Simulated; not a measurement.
Start from `C[B](Cl)[InH2]` and change one atom or group to get `CB(Cl)CF`.

PBE0-D4/def2-TZVP geometries, multiplicity 1. Each molecule was computed in one conformer, which needn't be the lowest.

Elements past krypton have def2 core potentials.

| property | `C[B](Cl)[InH2]` |
| --- | --- |
| HOMO energy (PBE0/def2-TZVPP) / eV | -6.95 |
| size of the dipole moment (B3LYP/def2-TZVPP) / D | 1.58 |
| ideal-gas entropy at 298 K and 1 bar (rigid rotor, harmonic PBE0-D4/def2-TZVP) / J/(mol·K) | 369 |
| HOMO–LUMO gap (PBE0/def2-TZVPP) / eV | 5.20 |
| HOMO–LUMO gap (PBE/def2-TZVPP) / eV | 3.37 |
| LUMO energy (PBE/def2-TZVPP) / eV | -2.48 |

Problem. What does the change do to each property? (Estimate.)

Solution. The calculation gave: 
| property | `CB(Cl)CF` | shift |
| --- | --- | --- |
| HOMO energy (PBE0/def2-TZVPP) / eV | -8.50 | -1.55 |
| size of the dipole moment (B3LYP/def2-TZVPP) / D | 0.42 | -1.16 |
| ideal-gas entropy at 298 K and 1 bar (rigid rotor, harmonic PBE0-D4/def2-TZVP) / J/(mol·K) | 349 | -20 |
| HOMO–LUMO gap (PBE0/def2-TZVPP) / eV | 7.45 | 2.25 |
| HOMO–LUMO gap (PBE/def2-TZVPP) / eV | 4.99 | 1.62 |
| LUMO energy (PBE/def2-TZVPP) / eV | -2.03 | 0.45 |

With PBE0 the HOMO falls by 1.55 eV and the LUMO rises by 0.70 eV, so the gap widens by about 2.25 eV. PBE moves the HOMO by -1.17 eV and ωB97M-V by -1.78 eV. The zero-point energy changes by 48.9 kJ/mol with +3 modes. Dipoles are sizes alone; their direction can turn. Modes under 60 cm⁻¹, often nearly free rotors, make the harmonic entropy too high.

B3LYP here is the variant with VWN-RPA as its local correlation; programs differ in this.

Positive LUMOs are unbound, so they and the gaps depend on the basis.

Wall-clock times of runs on species here (9 to 10 atoms): PBE0-D4/def2-TZVPP single point (2 runs), 2.1 to 3.6 s each on 2 to 4 threads; PBE0-D4/def2-TZVP vibrational analysis (2 runs), 66 s to 1.8 min each on 2 to 4 threads, plus one NVIDIA H100 GPU for one of the runs. They ran on AMD EPYC 7R13 or Intel Xeon Platinum 8488C. The hosts and some GPUs were shared, and the program was a development build.
